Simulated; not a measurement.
Results of a calculation; reference values are marked as such.
Q: Coulomb parameter of the 4f shell of the thulium ion Tm+ in the model configuration [Xe] 4f12 6s1 6p1, as a second difference U = [E(n + 0.25) + E(n - 0.25) - 2 E(n)] / (0.25)^2 with all orbitals relaxed. "Bare": the charge of the atom changes with n. "Screened": the 6p shell takes up the change at fixed total charge, which measures U(4f,4f) + U(6p,6p) - 2 U(4f,6p). Level of theory: Dirac Kohn-Sham, PBE, spin-unpolarised, spherical densities, finite nucleus; open shells are shared between the two j in proportion to 2j + 1; Fermi nuclear charge, rms radius 5.2256 fm (a radial shooting solver on a logarithmic mesh with Libxc functionals). Estimate both.

A: U(bare) = 17.094 eV, U(screened by 6p) = 9.278 eV, against the Slater integral F0(4f,4f) = 33.570 eV with frozen orbitals.

Time and hardware: 5 timed runs behind this took 0.17 s of wall time each, on one thread (processor not recorded).
